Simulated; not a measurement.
Og, configuration [Rn] 5f14 6d10 7s2 7p(up 3, down 3) (a chosen configuration; the ground configuration is not known). Calculated with a radial shooting solver on a logarithmic mesh with Libxc functionals: scalar-relativistic Kohn-Sham, PBE, spin-polarised, spherical densities, finite nucleus; Fermi nuclear charge, rms radius 6.14 fm (estimated from 0.836 A^(1/3) + 0.57 fm).

Local quantities along the radius. ELF = 1/(1 + alpha^2) is the electron localisation function; alpha = (tau - tau_W)/tau_unif compares the Pauli kinetic energy density with that of the uniform gas (summed over spins). tau is taken from the large components.

r (bohr)     ELF     alpha
0.0004264  1.000  0.008187
0.0005825  1.000   0.01043
0.0008021  1.000   0.01384
0.001096   1.000   0.01898
0.001509   0.999   0.02766
0.002062   0.998   0.04264
0.002839   0.995   0.07246
0.003879   0.982    0.1348
0.005299   0.927    0.2804
0.007298   0.711    0.6370
0.00997    0.400     1.224
0.01373    0.356     1.346
0.01876    0.591    0.8320
0.02583    0.758    0.5656
0.03529    0.645    0.7419
0.04821    0.359     1.336
0.06639    0.524    0.9535
0.0907     0.687    0.6743
0.1249     0.389     1.253
0.1706     0.527    0.9478
0.235      0.674    0.6958
0.321      0.304     1.511
0.4386     0.600    0.8162
0.604      0.547    0.9097
0.8251     0.451     1.102
1.136      0.558    0.8907
1.552      0.455     1.094
2.138      0.526    0.9486
2.921      0.651    0.7327
3.99       0.504    0.9922
5.495      0.126     2.636
7.507      0.006     13.29

On this mesh the ELF has minima near r = 0.012, 0.048, 0.15, 0.32, 0.71, 1.6 bohr, which separate the shells, and maxima near 0.026 (0.76), 0.091 (0.69), 0.20 (0.68), 0.51 (0.64), 1.1 (0.56), 2.9 (0.65).

Self-consistent cycle (total energy in hartree, residual of the potential): 1: -54163.14579, 2e+01; 2: -54164.37826, 1e+01; 3: -54158.33756, 2e+00; 4: -54157.16536, 2e-01; 5: -54157.14191, 2e-02; 6: -54157.15247, 3e-03; 7: -54157.15306, 3e-04; 8: -54157.15317, 2e-04; 9: -54157.15316, 5e-05; 10: -54157.15316, 1e-05; 11: -54157.15316, 3e-07; 12: -54157.15316, 3e-08; 13: -54157.15316, 1e-08.

Cost: the run behind this needed 0.37 s of wall time on one thread of Intel Xeon Platinum 8375C. The host was shared with other jobs.
